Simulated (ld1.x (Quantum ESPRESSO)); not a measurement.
## PBEsol RRKJ dataset for lutetium (Lu), scalar-relativistic all-electron reference.

ld1.x (Quantum ESPRESSO) 7.5 input, shortened:

```
&input
   title='Lu', zed=71., rel=1, dft='PBESOL', iswitch=3,
   config='[Xe] 4f14 5d1 6s2 6p0'
 /
 &inputp
   pseudotype=2, tm=.false., lloc=-1, rcloc=2.55,
   nlcc=.false.
 /
4
5S  1  0   2.00   0.00  0.55  0.55  0.0
5P  2  1   6.00   0.00  1.55  1.55  0.0
5D  3  2   1.00   0.00  3.05  3.05  0.0
4F  4  3  14.00   0.00  0.80  0.80  0.0
 &test
   configts(1)='4f14 5s2 5p6 5d1 6s2 6p0'
 /
```

Occupied shells without a wave of their own: 6s. They enter only through the test configuration that unscreens the potential.

All-electron outer shells of the reference configuration (PBEsol, scalar-relativistic, ld1.x):

```tsv
shell	level (eV)	outermost node (bohr)	outermost maximum (bohr)
4p	-357.81	0.25	0.47
4d	-191.76	0.23	0.48
5s	-61.09	0.57	1.04
5p	-31.68	0.61	1.19
4f	-9.65	–	0.47
6s	-4.67	1.41	3.04
5d	-1.77	0.68	1.84
6p	-1.32	1.73	4.26
```

(1) Does this generation succeed?

Answers

(1) No. ld1.x (Quantum ESPRESSO) 7.5 stopped with "compute_chi: n is too large": the Bessel-function wave could not be built (negative determinant in compute_phi), and the routine for χ then failed on it. The 5s radius of 0.55 bohr lies inside the outermost node of the all-electron wave at 0.57 bohr.

The run behind this lasted 0.15 s of wall time on one thread (processor not recorded).
